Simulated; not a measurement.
C2H9BSSi (`B[Si](C)(C)S`). Total charge 0; spin multiplicity 1.

```csv
atom,x (Å),y (Å),z (Å)
B1,-0.8122,-1.8092,-0.1429
Si2,-0.2003,0.0150,0.1394
C3,-1.0969,1.5168,-0.5112
C4,1.2858,0.4870,1.1689
S5,0.4981,-1.2017,-1.6423
H6,-1.8663,-1.9474,-0.6965
H7,-0.3298,-2.7245,0.4576
H8,-1.6254,2.0105,0.3101
H9,-0.4110,2.2414,-0.9555
H10,-1.8393,1.2278,-1.2572
H11,1.9356,1.1966,0.6519
H12,1.8671,-0.3951,1.4442
H13,0.9451,0.9602,2.0952
H14,1.6496,-1.5774,-1.0618
```

Q: What are the harmonic wavenumbers in cm⁻¹ at PBE0-D4/def2-TZVP (finite differences of forces, unscaled)? (An estimate is asked.)

A: the program gave: 142, 146, 160, 168, 184, 211, 293, 402, 447, 589, 599, 641, 700, 742, 763, 788, 804, 849, 874, 914, 1111, 1271, 1277, 1439, 1442, 1449, 1453, 2551, 2643, 2712, 3046, 3047, 3124, 3126, 3145, 3148.

Q: Is this a minimum?

A: Yes, all 36 modes are real.

Q: Give the ideal-gas thermochemistry at 298.15 K and 1 bar (rigid rotor, harmonic oscillator; point group C1, symmetry number 1).

A: Zero-point energy 277.5 kJ/mol; H(298) − E = 302.8 kJ/mol; entropy 369.8 J/(mol·K), of which translation 166.8, rotation 114.2, vibration 88.8; G(298) − E = 192.5 kJ/mol.

Q: And at 400, 500, 600, 800 and 1000 K?

A: 
```
T (K)  H − E (kJ/mol)  S (J/mol/K)  G − E (kJ/mol)
  400           318.3        414.4           152.6
  500           336.1        453.9           109.1
  600           355.8        489.7            61.9
  800           399.7        552.8           -42.5
 1000           448.4        607.0          -158.6
```

Wall-clock times of runs on this molecule (14 atoms): PBE0-D4/def2-TZVP relaxation, 40 s; PBE0-D4/def2-TZVP vibrational analysis, 4.5 min. They ran on 4 threads of Arm Neoverse V1. The hosts were shared with other jobs. The program was a development build.
